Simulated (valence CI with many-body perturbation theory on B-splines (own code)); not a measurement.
## E1 line list for Sg²⁵⁺

Calculated by relativistic CI+MBPT: three valence electrons over a frozen Dirac-Fock core [Xe] 4f14 5d10, a basis of 8 s, 8 p, 9 d, 9 f, 6 g, 3 h, 2 i functions for each j, with the one-electron correlation potential Σ1, the two-electron term Σ2, the three-electron term Σ3, Breit, model QED; selected CI, second order for the rest (own B-spline code, finite nucleus).

No measured levels were compared; by estimate terms of the open shell hold to a few per cent of their energy, and close levels can change places; configurations with another count of f electrons can be misplaced by thousands of cm⁻¹. Core correlation moves these levels by up to 13000 cm⁻¹, and in measured spectra 5 to 20 % of such shifts remained as error; rates that hang on mixing are uncertain with them. The start configuration was taken from a lighter ion of the sequence.

Lines 51 to 100 of 222 in falling wavelength, among levels below 194420 cm⁻¹, chosen from the strongest by gf and those to the six lowest levels. Wavelengths and rates use the calculated energies, so an error of 2000 cm⁻¹ moves a line at 306.4 nm by 6.1 % and its rate by three times that or more. Electric multipoles are in the length gauge, E1 and E2 with the static RPA response of the core. Weak lines are less certain than strong ones. Lines between different terms over intervals too small for the method are left out, as are lines whose strength nearly cancels. The highest levels of a list are the least certain.

Levels are named by their leading jj configuration (3d3/2^4 stands for four electrons in 3d with j = 3/2), which in mixed levels can hold well under half, so a name can repeat and another be missing. Letters in brackets count levels of one name in rising energy.

```
λ vac (nm)                        Upper                        Lower   A (s⁻¹)  S (a.u.)
     306.4           (5f7/2 6s^2) J=7/2           (5f5/2^2 6s) J=9/2  3.03e+03  3.44e-04
     301.0    (5f5/2^2 5f7/2) J=3/2 [b]   (5f5/2 5f7/2 6s) J=5/2 [b]  5.70e+03  3.07e-04
     300.4    (5f5/2^2 5f7/2) J=3/2 [b]   (5f5/2 5f7/2 6s) J=3/2 [a]  4.69e+03  2.51e-04
     299.9    (5f5/2^2 5f7/2) J=5/2 [b]   (5f5/2 5f7/2 6s) J=5/2 [b]  6.17e+03  4.92e-04
     299.3    (5f5/2^2 5f7/2) J=5/2 [b]   (5f5/2 5f7/2 6s) J=3/2 [a]  6.58e+03  5.23e-04
     289.9   (5f5/2 5f7/2 6s) J=5/2 [b]           (5f7/2 6s^2) J=7/2  1.91e+03  1.38e-04
     280.5    (5f5/2 5f7/2^2) J=9/2 [b]          (5f7/2^2 6s) J=11/2  1.91e+03  2.08e-04
     258.9    (5f5/2^2 5f7/2) J=5/2 [a]   (5f5/2 5f7/2 6s) J=7/2 [a]  5.51e+03  2.83e-04
     256.8              (5f5/2^3) J=3/2           (5f5/2^2 6s) J=3/2  1.44e+04  4.81e-04
     255.6   (5f5/2 5f7/2^2) J=11/2 [b]          (5f7/2^2 6s) J=11/2  1.49e+03  1.47e-04
     248.9    (5f5/2 5f7/2^2) J=5/2 [b]           (5f7/2^2 6s) J=5/2  8.76e+03  4.00e-04
     245.9   (5f5/2 5f7/2^2) J=13/2 [a]  (5f5/2 5f7/2 6s) J=11/2 [b]  3.94e+03  4.05e-04
     245.5    (5f5/2^2 5f7/2) J=7/2 [a]   (5f5/2 5f7/2 6s) J=7/2 [a]  4.95e+03  2.90e-04
     245.2   (5f5/2^2 5f7/2) J=11/2 [b]      (5f5/2 5f7/2 6s) J=13/2  2.33e+04  2.04e-03
     244.6           (5f7/2 6s^2) J=7/2           (5f5/2^2 6s) J=7/2  2.37e+02  1.37e-05
     241.3    (5f5/2 5f7/2^2) J=3/2 [a]       (5f5/2 5f7/2 6s) J=1/2  2.98e+04  8.25e-04
     240.5           (5f7/2^2 6s) J=3/2    (5f5/2^2 5f7/2) J=3/2 [a]  9.41e+03  2.58e-04
     239.3           (5f7/2^2 6s) J=3/2    (5f5/2^2 5f7/2) J=5/2 [a]  3.52e+03  9.51e-05
     238.6          (5f7/2^2 6s) J=11/2   (5f5/2^2 5f7/2) J=11/2 [a]  1.46e+03  1.18e-04
     238.4       (5f5/2 5f7/2 6s) J=1/2              (5f5/2^3) J=3/2  1.18e+04  1.58e-04
     232.7   (5f5/2 5f7/2^2) J=13/2 [b]          (5f7/2^2 6s) J=11/2  2.44e+04  2.12e-03
     216.8    (5f5/2^2 5f7/2) J=7/2 [c]           (5f7/2^2 6s) J=9/2  2.51e+03  1.01e-04
     215.1    (5f5/2^2 5f7/2) J=5/2 [b]   (5f5/2 5f7/2 6s) J=7/2 [b]  1.00e+04  2.96e-04
     210.4   (5f5/2 5f7/2^2) J=11/2 [b]          (5f7/2^2 6s) J=13/2  1.84e+03  1.02e-04
     208.6              (5f5/2^3) J=5/2           (5f5/2^2 6s) J=5/2  1.25e+03  3.36e-05
     207.8  (5f5/2 5f7/2 6s) J=11/2 [b]              (5f5/2^3) J=9/2  6.69e+02  3.55e-05
     198.5   (5f5/2 5f7/2^2) J=13/2 [a]      (5f5/2 5f7/2 6s) J=13/2  1.49e+03  8.06e-05
     196.0    (5f5/2 5f7/2^2) J=3/2 [a]   (5f5/2 5f7/2 6s) J=3/2 [b]  2.08e+04  3.09e-04
     194.7   (5f5/2 5f7/2^2) J=13/2 [b]          (5f7/2^2 6s) J=13/2  3.31e+04  1.69e-03
     194.5   (5f5/2^2 5f7/2) J=11/2 [b]   (5f5/2 5f7/2 6s) J=9/2 [b]  1.28e+04  5.57e-04
     184.2              (5f5/2^3) J=5/2           (5f5/2^2 6s) J=3/2  1.89e+04  3.50e-04
     183.9        (5f5/2 5f7/2^2) J=1/2       (5f5/2 5f7/2 6s) J=1/2  2.42e+04  1.48e-04
     180.2   (5f5/2 5f7/2 6s) J=7/2 [a]           (5f5/2 6s^2) J=5/2  4.68e+03  1.08e-04
     176.4    (5f5/2^2 5f7/2) J=9/2 [b]   (5f5/2 5f7/2 6s) J=9/2 [b]  1.22e+04  3.29e-04
     175.3    (5f5/2 5f7/2^2) J=7/2 [a]   (5f5/2 5f7/2 6s) J=5/2 [b]  5.65e+03  1.20e-04
     171.9    (5f5/2^2 5f7/2) J=5/2 [b]   (5f5/2 5f7/2 6s) J=7/2 [a]  2.78e+04  4.18e-04
     171.5    (5f5/2 5f7/2^2) J=5/2 [a]   (5f5/2 5f7/2 6s) J=3/2 [b]  9.70e+03  1.45e-04
     170.4           (5f7/2^2 6s) J=9/2           (5f7/2 6s^2) J=7/2  3.17e+04  7.74e-04
     166.4           (5f7/2^2 6s) J=1/2        (5f5/2^2 5f7/2) J=1/2  4.91e+04  2.24e-04
     166.1   (5f5/2^2 5f7/2) J=11/2 [a]           (5f5/2^2 6s) J=9/2  5.18e+02  1.40e-05
     165.6    (5f5/2 5f7/2^2) J=7/2 [c]           (5f7/2^2 6s) J=5/2  3.64e+03  6.52e-05
     165.0   (5f5/2^2 5f7/2) J=11/2 [b]   (5f5/2 5f7/2 6s) J=9/2 [a]  3.61e+04  9.61e-04
     163.4    (5f5/2 5f7/2^2) J=3/2 [b]       (5f5/2 5f7/2 6s) J=1/2  3.17e+04  2.72e-04
     159.5    (5f5/2 5f7/2^2) J=9/2 [c]           (5f7/2^2 6s) J=7/2  1.49e+05  2.98e-03
     159.3           (5f7/2^2 6s) J=3/2              (5f5/2^3) J=5/2  9.32e+03  7.44e-05
     156.5   (5f5/2^2 5f7/2) J=11/2 [b]  (5f5/2 5f7/2 6s) J=11/2 [a]  1.73e+04  3.93e-04
     156.4        (5f5/2 5f7/2^2) J=1/2   (5f5/2 5f7/2 6s) J=3/2 [b]  4.97e+04  1.88e-04
     155.9    (5f5/2^2 5f7/2) J=9/2 [b]   (5f5/2 5f7/2 6s) J=7/2 [a]  5.53e+03  1.03e-04
     155.4   (5f5/2 5f7/2 6s) J=5/2 [a]           (5f5/2 6s^2) J=5/2  2.23e+04  2.47e-04
     151.8    (5f5/2^2 5f7/2) J=9/2 [b]   (5f5/2 5f7/2 6s) J=9/2 [a]  7.08e+03  1.22e-04
```

The calculation behind this took 3 min of wall time on one thread of Arm Neoverse V1. The host was shared, so the time is rough.
